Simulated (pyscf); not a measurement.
:Ge=Se [singlet] + H₂Se -> Se=GeH–SeH, an insertion (singlet surface; H–Se broken, Ge–Se, Ge–H formed). PySCF, gas phase, ωB97X-D3(BJ)/def2-SVP geometries. MP2 and CC: frozen core, UHF for open shells. ΔMP2 is the change of the MP2 total energy from the triple- to the quadruple-zeta basis. Energies in kJ/mol from the separated reactants.

Small-basis levels: PySCF, no dispersion term, spherical d functions. AM1 to PM7: differences of heats of formation from MOPAC, which are fitted to 298 K values and so differ in kind from electronic energies by zero-point and thermal terms. 

```tsv
level	barrier	reaction energy
HF/STO-3G	221.0	-157.1
HF/3-21G	230.7	-39.4
HF/6-31G*+LANL2DZ	255.6	-18.3
SVWN5/6-31G*+LANL2DZ	83.4	-75.2
PBE/6-31G*+LANL2DZ	___	-49.2
B3LYP/3-21G	134.9	-54.9
B3LYP/LANL2DZ	___	-26.0
B3LYP/6-311+G**+LANL2DZ	160.7	-19.0
PBE/def2-SVP	112.6	-45.1
B3LYP/def2-SVP	156.9	-23.8
AM1	-51.5	-167.6
PM6	11.4	-181.9
CCSD(T)/def2-TZVPP + ΔMP2(QZVPP)	___	-42.7
```

**Question.** Some entries are withheld; supply them.

**Answer.** 
- PBE/6-31G*+LANL2DZ, barrier: 116.6
- B3LYP/LANL2DZ, barrier: 162.6
- CCSD(T)/def2-TZVPP + ΔMP2(QZVPP), barrier: 154.7

Against the last row the barrier runs from -206.2 (AM1) to +100.9 kJ/mol (HF/6-31G*+LANL2DZ). At AM1 this geometry lies under one side, so the entry may be no barrier of that level: it is a single point on another level's saddle. CCSD(T)/def2-TZVPP + ΔMP2(QZVPP) has limits of its own. On the reactant side the descent ends in a complex (not fully relaxed), 26.3 kJ/mol under the separated species and 176.7 kJ/mol under the saddle at ωB97X-D3(BJ)/def2-TZVP. This is the saddle that the search found; another between the same sides may lie lower. The CCSD(T) − MP2 part came from the unnamed code, without density fitting, on the same reference. The frozen core leaves the outer d or s,p core shells of the metals and heavy elements correlated in the MP2 and CC values, and def2-TZVPP describes them poorly, which can shift differences by a few kcal/mol. In the def2 sets elements up to Kr have no core potential.
